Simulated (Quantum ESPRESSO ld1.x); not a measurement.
Ac+, 88 electrons, occupied as [Rn] 7s1 6d1 (not the ground configuration). Calculated with ld1.x of Quantum ESPRESSO 7.5: non-relativistic Kohn-Sham, HCTH/120, spin-unpolarised, spherical densities, point nucleus; relativity is left out, which matters for an element this heavy.

Radial electron density D(r) = 4 pi r^2 rho(r):

```
   r/bohr * D(r) (the largest magnitude, 164, reaches the edge; | marks zero)
0.0006617 |*
0.0007766 |*
0.0009113 | *
 0.001069 | *
 0.001265 |  *
 0.001485 |   *
 0.001742 |    *
 0.002044 |     *
 0.002399 |       *
 0.002815 |         *
 0.003304 |            *
 0.003877 |               *
  0.00455 |                   *
 0.005382 |                       *
 0.006316 |                           *
 0.007412 |                               *
 0.008698 |                                  *
  0.01021 |                                    *
  0.01198 |                                     *
  0.01406 |                                     *
   0.0165 |                                    *
  0.01936 |                                   *
   0.0229 |                                   *
  0.02687 |                                     *
  0.03154 |                                         *
  0.03701 |                                              *
  0.04343 |                                                   *
  0.05096 |                                                      *
  0.05981 |                                                     *
  0.07018 |                                                 *
  0.08236 |                                              *
  0.09743 |                                               *
   0.1143 |                                                  *
   0.1342 |                                                    *
   0.1575 |                                                *
   0.1848 |                                       *
   0.2168 |                                 *
   0.2545 |                                  *
   0.2986 |                                     *
   0.3504 |                                    *
   0.4145 |                            *
   0.4864 |                  *
   0.5708 |            *
   0.6699 |           *
   0.7861 |          *
   0.9225 |        *
    1.083 |     *
     1.27 |   *
    1.491 |  *
    1.764 | *
     2.07 | *
    2.429 |*
     2.85 |*
    3.345 *
    3.925 *
    4.606 *
    5.405 *
    6.343 *
    7.503 *
    8.805 *
    10.33 *
    12.13 *
```

D(r) has 4 maxima, at r = 0.0128, 0.0522, 0.131, 0.318 bohr, and minima at 0.0218, 0.0871, 0.231 bohr, inside which lie 1.92, 11.40, 30.67 electrons.

Run time: the run behind this needed 1.3 s of wall time on one thread (processor not recorded).
